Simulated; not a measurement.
lithium hydride (HLi), singlet, at a GFN2-xTB geometry (such geometries of metal compounds can be far from the true shape).

Here is a job for the program.
Input:
```yaml
crystal:
  periodic: [false, false, false]
  atoms:
    - {symbol: Li, position_ang: [-0.00000000, -0.00000000, -0.34356182]}
    - {symbol: H, position_ang: [0.00000000, 0.00000000, 1.03068545]}
basis:
  gaussian:
    orbitals: 6-311G__.json
hamiltonian:
  xc: {name: wB97M-V}
accuracy: high
```
The basis file holds 6-311G** in the JSON format of the Basis Set Exchange.

Question: What does this run give for the number of basis functions, total energy?

Answer: 
```json
{
 "number_of_basis_functions": "24",
 "total_energy": "-8.0539 Eh"
}
```
